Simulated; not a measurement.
Someone proposes this structure and relaxes it. H8O2Si3 (intended: SMILES O[Si@@H]([SiH3])O[SiH3]), every atom displaced at random, sigma 0.10 A.

```xyz
13

O      0.7725     2.3045    -0.6590
Si     0.0434     0.7042    -0.2764
Si     1.8353    -0.6859    -0.1847
O     -0.8817     0.7816     1.1025
Si    -1.6490    -0.7905     0.9599
H     -0.0880     3.0026    -0.6809
H     -0.6816     0.2943    -1.5143
H      2.4949    -0.1811     0.7935
H      2.7790    -0.1592    -1.5823
H      1.4843    -1.8362    -0.2143
H     -0.9264    -2.0114     0.5823
H     -2.7182    -0.5358    -0.1975
H     -2.4643    -0.8871     1.8712
```
Charge 0, spin multiplicity 1.

**Question.** Describe the outcome of relaxing it with B3LYP (VWN5)/def2-TZVP, restricted.

**Answer.** After 42 energy evaluations the energy has fallen by 488.2 kJ/mol and the intended bonds are there. Against the start: No longer counted as bonds: Si2–Si5 (2.57 → 3.20 Å). Newly counted as bonds: Si3–H9 (1.77 → 1.48 Å). The end point (C1): minimum.

Final geometry:
```xyz
13

O      0.5208     2.2094    -0.1754
Si     0.2284     0.6354    -0.5701
Si     2.3167    -0.4376    -0.5213
O     -0.7835    -0.0708     0.5081
Si    -2.1770    -0.7715     1.0058
H     -0.1792     2.8592    -0.2837
H     -0.4387     0.5703    -1.8992
H      2.9383    -0.3184     0.8206
H      3.2295     0.1543    -1.5310
H      2.1433    -1.8789    -0.8364
H     -1.8927    -2.1422     1.4867
H     -3.1480    -0.8361    -0.1137
H     -2.7578     0.0268     2.1094
```

Another start of this set ends 0.67 kJ/mol lower at this level (same bonds; that end against this one: another conformation, Si–O–Si–Si torsions 58° against 129°; C1). Bonds are judged by distance (1.2 times the sum of covalent radii, 1.32 for bridging hydrogen, 1.5 where pieces are held stiffly; atoms across a flat four-ring of two O, N, S or halogen bridges, and doubly bridged s-block atoms, are not joined).
